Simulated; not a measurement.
Molecular dynamics of H

Input:

```yaml
accuracy: low
crystal:
  lattice:
    - [6.868285, 0.0, 0.0]
    - [0.0, 6.868285, 0.0]
    - [0.0, 0.0, 6.868285]
  atoms:
    - { symbol: H, position: [0.10385016, 0.24258789, 0.73367937] }
    - { symbol: H, position: [0.01165153, 0.23108111, 0.67675663] }
    - { symbol: H, position: [0.70771249, 0.95149081, 0.36444127] }
    - { symbol: H, position: [0.72260451, 0.95490687, 0.25735274] }
    - { symbol: H, position: [0.03950773, 0.60875652, 0.10300519] }
    - { symbol: H, position: [0.13300324, 0.62512655, 0.04944372] }
    - { symbol: H, position: [0.14507821, 0.50246418, 0.48919457] }
    - { symbol: H, position: [0.22626377, 0.56169397, 0.53081766] }
    - { symbol: H, position: [0.5560388, 0.19363818, 0.1119964] }
    - { symbol: H, position: [0.6582077, 0.22670932, 0.09316948] }
    - { symbol: H, position: [0.32823172, 0.89365247, 0.90990162] }
    - { symbol: H, position: [0.2449548, 0.94258504, 0.85937768] }
    - { symbol: H, position: [0.5483728, 0.61796664, 0.25507095] }
    - { symbol: H, position: [0.64377691, 0.65267801, 0.29429274] }
    - { symbol: H, position: [0.80268337, 0.93440233, 0.70416358] }
    - { symbol: H, position: [0.8464787, 0.92647684, 0.60479001] }
    - { symbol: H, position: [0.50743077, 0.6717688, 0.69083584] }
    - { symbol: H, position: [0.4791111, 0.670384, 0.58590386] }
    - { symbol: H, position: [0.3541245, -0.00414183, 0.35638623] }
    - { symbol: H, position: [0.39163896, 0.09453915, 0.33128581] }
    - { symbol: H, position: [0.76670329, 0.40603285, 0.45338483] }
    - { symbol: H, position: [0.8391186, 0.40540442, 0.53482306] }
    - { symbol: H, position: [0.46157849, 0.25474308, 0.65929588] }
    - { symbol: H, position: [0.48063244, 0.26674562, 0.55306519] }
basis:
  ecutwfc: 420.0
kpoints:
  mp_grid: { grid: [1, 1, 1] }
hamiltonian:
  xc: pbe
  dispersion: d3bj
scf:
  occupations: { method: fermi_dirac, width: 0.05 }
  lower_state_search: "off"
md:
  timestep: 0.5
  n_steps: 300
  ensemble: nvt_langevin
  temperature: 1500.0
  initial_velocities: maxwell_boltzmann
  seed: 181907
  friction: 0.02
```

Launched with:

```bash
$ dft run input.yaml --threads 1 --pin off --max-ram 3072MiB --backend cpu --events-out ev --progress --plain --runs-dir out
```

It starts from a partly relaxed structure (largest force component 0.15 eV/Å).

Output, in part (step lines):

```
md step     0: t =     0.00 fs  T =  1437.5 K  F+E_penalty+E_count = -380.86195572 eV  E_kin = 4.459470 eV  (6 SCF iters)
[... lines left out ...]
```

The steps, from the saved trajectory:

| time (fs) | T (K) | potential energy less start (eV) |
| --- | --- | --- |
| 0.0 | 1438 | 0.000 |
| 5.0 | 1136 | 0.725 |
| 10.0 | 1239 | 0.374 |
| 15.0 | 1124 | 0.426 |
| 20.0 | 1065 | 0.691 |
| 25.0 | 1044 | 0.718 |
| 30.0 | 776 | 1.669 |
| 35.0 | 1036 | 0.897 |
| 40.0 | 1183 | 0.708 |
| 45.0 | 1105 | 0.969 |
| 50.0 | 1280 | 0.629 |
| 55.0 | 1413 | 1.013 |
| 60.0 | 1352 | 0.821 |
| 65.0 | 1272 | 0.826 |
| 70.0 | 1280 | 1.222 |
| 75.0 | 1567 | 0.806 |
| 80.0 | 1638 | 1.032 |
| 85.0 | 1247 | 1.102 |
| 90.0 | 1295 | 1.320 |
| 95.0 | 1380 | 1.446 |
| 100.0 | 1840 | 0.538 |
| 105.0 | 2022 | 1.082 |
| 110.0 | 2092 | 0.556 |
| 115.0 | 1593 | 0.834 |
| 120.0 | 1620 | 0.909 |
| 125.0 | 1637 | 0.918 |
| 130.0 | 1369 | 2.017 |
| 135.0 | 1585 | 1.447 |
| 140.0 | 1386 | 1.311 |
| 145.0 | 1577 | 0.880 |
| 150.0 | 1495 | 1.033 |

All steps were run. A run of 0.15 ps of so small a system gives no equilibrium averages. Limits of this set-up: coarse k mesh, low accuracy level.

Mean squared displacements from the first frame to the last, about the centre of mass: H 9.92 Å².

Last frame:

```xyz
24
Lattice="6.8683 0.0000 0.0000 0.0000 6.8683 0.0000 0.0000 0.0000 6.8683" Properties=species:S:1:pos:R:3
H 3.003 2.511 4.547
H 2.677 1.955 4.285
H 1.574 7.524 1.558
H 2.162 7.950 1.931
H 0.718 1.826 0.141
H 1.040 2.119 -0.466
H 2.290 -0.555 -0.394
H 1.603 -0.334 -0.515
H 3.945 3.557 -0.101
H 4.353 3.169 0.320
H -1.144 4.416 4.944
H -1.147 3.772 4.606
H 3.501 7.326 1.087
H 3.870 7.526 0.387
H 5.410 6.456 4.888
H 5.140 6.881 4.377
H 3.573 4.833 4.566
H 4.276 4.296 4.556
H 0.401 -3.936 2.485
H 0.755 -4.628 2.380
H 6.824 0.060 0.585
H 6.097 0.220 0.623
H 4.918 2.215 2.586
H 4.927 2.886 2.255
```

Time of the run: 3.9 min on 1 thread of Arm Neoverse V1, with other jobs on the host, peak memory 0.3 GiB.
